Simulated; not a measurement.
All-electron atom: Ca I in [Ar] 4s2.

Method: non-relativistic Kohn-Sham, BLYP, spin-unpolarised, spherical densities, point nucleus; computed with a radial shooting solver on a logarithmic mesh with Libxc functionals.

Energy parts (hartree):
total: -677.58522
kinetic: 676.95279
electron-nucleus: -1603.97863
Hartree: 285.47408
exchange-correlation: -36.03346

Orbitals (lengths in bohr, moments of r in powers of bohr):
orbital  occ.  eigenvalue (hartree)   <1/r>     <r^2>      <r^4>
1s          2             -144.4119   19.54  0.008038  0.0001657
2s          2             -15.08619   4.005    0.1594    0.04506
2p          6             -12.29301   3.935    0.1337    0.03718
3s          2              -1.70389   1.202     1.562      3.995
3p          6              -1.02184   1.076     1.919      6.585
4s          2              -0.13230  0.3239     18.56      573.1

The highest occupied level is 4s at -3.600 eV. Summed over all electrons, <r^2> = 52.89 bohr^2, which gives a Langevin (diamagnetic) susceptibility term of -41.9 x 10^-6 cm^3/mol. Virial ratio -V/T = 2.00093.

The run behind this took 0.06 s (wall time) on one thread of Arm Neoverse V2. The host was shared, so the time is rough.
